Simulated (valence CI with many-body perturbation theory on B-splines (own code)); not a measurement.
Results of a calculation; reference values are marked as such.
## Hyperfine factors and g values of Fr⁴⁷⁺

Method: configuration interaction combined with many-body perturbation theory (CI+MBPT): four valence electrons over a frozen Dirac-Fock core [Kr], a basis of 9 s, 9 p, 10 d, 8 f, 5 g, 3 h, 1 i functions for each j, with the one-electron correlation potential Σ1 (screened to all orders), the two-electron term Σ2, the three-electron term Σ3, Breit, model QED; selected single and double excitations, second order for the rest (own B-spline code, finite nucleus).

The last digits are not significant, and no measured levels were compared; by estimate large intervals hold to a few tenths of a per cent, small ones and those within an open d or f shell to about a per cent. The list stops below the first excitations out of the core. Only levels of the ground parity were solved; by the run's estimate the other parity begins above the list, which can be wrong where configurations are misplaced.

A/g_I is the dipole constant over the nuclear g factor μ/I (μ in nuclear magnetons, uniformly magnetised nucleus), B/Q the quadrupole constant per barn. Both hold the static response of the core; the bare values leave it out. Large factors of s and p1/2 electrons are usually good to 5 to 10 %; those of open d and f shells near neutrality can be off by tens of per cent, and small factors of p3/2, d and f electrons come from cancelling terms and can be off by a factor of two or in sign, in half-filled shells by more. B is blank for J = 1/2, where it vanishes, and for nearly pure S terms. Energies count from the lowest level. Levels with J = 0 are left out.

Levels are named by their leading jj configuration (3d3/2^4 stands for four electrons in 3d with j = 3/2), which in mixed levels can hold well under half, so a name can repeat and another be missing. Letters in brackets count levels of one name in rising energy.

```
                    Level  E (cm⁻¹)      g  A/g_I (MHz)  A/g_I bare  B/Q (MHz/b)  B/Q bare
      (4d3/2^3 4d5/2) J=1    312930  1.495        -5630       -3830         9340      8960
      (4d3/2^3 4d5/2) J=4    363440  1.059        31500       31400         1940      1560
      (4d3/2^3 4d5/2) J=2    374180  1.188        21000       21500        33400     32300
      (4d3/2^3 4d5/2) J=3    386390  1.106        28300       28400        26700     25700
(4d3/2^2 4d5/2^2) J=2 [a]    661110  1.314         5800        6810        17500     16900
(4d3/2^2 4d5/2^2) J=4 [a]    675230  1.141        24800       25100       -13700    -13400
(4d3/2^2 4d5/2^2) J=3 [a]    680210  1.189        19200       19700         4860      4670
    (4d3/2^2 4d5/2^2) J=5    698030  1.083        28300       28300        26500     25500
    (4d3/2^2 4d5/2^2) J=6    712470  1.069        30300       30200        33700     32500
    (4d3/2^2 4d5/2^2) J=1    715350  1.051        34300       34200         5430      5200
(4d3/2^2 4d5/2^2) J=3 [b]    727220  1.056        32800       32700         5990      5780
(4d3/2^2 4d5/2^2) J=4 [b]    732450  1.033        32500       32300        -6870     -6510
(4d3/2^2 4d5/2^2) J=2 [b]    737600  1.071        29800       29800        15500     15000
(4d3/2^2 4d5/2^2) J=2 [c]    786820  0.971        39900       39400        -5360     -5250
(4d3/2^2 4d5/2^2) J=4 [c]    805760  1.177        21700       22100        50300     48600
(4d3/2^2 4d5/2^2) J=2 [d]    854910  1.099        29300       29400       -19900    -19200
  (4d3/2 4d5/2^3) J=4 [a]   1024000  1.176        19800       20200       -30800    -29900
  (4d3/2 4d5/2^3) J=3 [a]   1027800  1.218        14300       14900         4050      4030
  (4d3/2 4d5/2^3) J=1 [a]   1047400  1.036        26700       26500        12600     12000
      (4d3/2 4d5/2^3) J=5   1055500  1.137        24300       24500       -19600    -19000
      (4d3/2 4d5/2^3) J=6   1059700  1.085        27800       27800        39500     38300
  (4d3/2 4d5/2^3) J=2 [a]   1085000  1.060        31800       31700        24700     23800
  (4d3/2 4d5/2^3) J=3 [b]   1093200  1.087        28000       28100         5990      5990
  (4d3/2 4d5/2^3) J=1 [b]   1148300  1.395         5080        6440       -21800    -21000
  (4d3/2 4d5/2^3) J=3 [c]   1149900  1.057        30600       30500        41700     40200
  (4d3/2 4d5/2^3) J=4 [b]   1154100  1.051        30900       30800        38800     37600
  (4d3/2 4d5/2^3) J=2 [b]   1165800  1.117        26200       26300       -54600    -52700
```

Run time: the run behind this took 2.2 min on one thread of Arm Neoverse V1. The host was shared, so the time is rough.
